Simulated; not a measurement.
Input:

Input:
```yaml
crystal:
  periodic: [false, false, false]
  atoms:
    - {symbol: Ni, position_ang: [-0.00000000, -0.00000000, -0.05083923]}
    - {symbol: H, position_ang: [0.00000000, 0.00000000, 1.42349857]}
basis:
  gaussian:
    orbitals: def2-TZVPD
hamiltonian:
  xc: {name: wB97X}
total_charge: -1
magnetization: {spin_polarized: true, initial_magnetization: 2}
```

Problem. What final total energy does it print?

Solution. -1508.91649 Eh (wB97X/def2-TZVPD). The basis has 57 functions.

This state (charge -1, triplet) is run at the relaxed geometry of the species with charge 0 and multiplicity 2.
